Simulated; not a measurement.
Exchange energies: the exact (Fock) value of the Kohn-Sham orbitals and density-functional approximations, in hartree. Species: Yb+ [Xe] 4f14 6s1; Au [Xe] 4f14 5d10 6s1; Mn+ [Ar] 3d5 4s1; Gd3+ [Xe] 4f7; Lr+ [Rn] 5f14 7s2. Calculated with a radial shooting solver on a logarithmic mesh with Libxc functionals: non-relativistic Kohn-Sham, PBE, spin-polarised, spherical densities, point nucleus. Every spin shell is full or empty, so the densities are truly spherical. Functionals are evaluated on that one density, not self-consistently.

functional,Yb+,Au,Mn+,Gd3+,Lr+
exact,-275.707,-338.083,-50.7862,-235.773,-519.616
LDA,-265.24,-325.30,-47.517,-225.84,-502.19
B88,-276.65,-338.44,-50.897,-236.13,-520.05
PBE,-275.49,-337.06,-50.638,-235.11,-518.08
SOGGA,-271.17,-332.09,-49.358,-231.21,-511.34
B86b,-276.50,-338.22,-50.917,-236.01,-519.67
EV93,-275.17,-336.49,-51.116,-235.01,-516.83
SCAN,-276.51,-338.37,-50.991,-236.21,-519.68
r2SCAN,-275.84,-337.59,-50.852,-235.61,-518.49
Tao-Mo,-274.12,-335.39,-50.650,-234.04,-515.48
TASK,-270.81,-331.96,-49.440,-231.12,-511.14
MVS,-276.40,-338.42,-50.803,-236.09,-519.85

Time and hardware: 5 timed runs behind this took 0.18 to 0.38 s of wall time each (median 0.3 s), on one thread (processor not recorded).
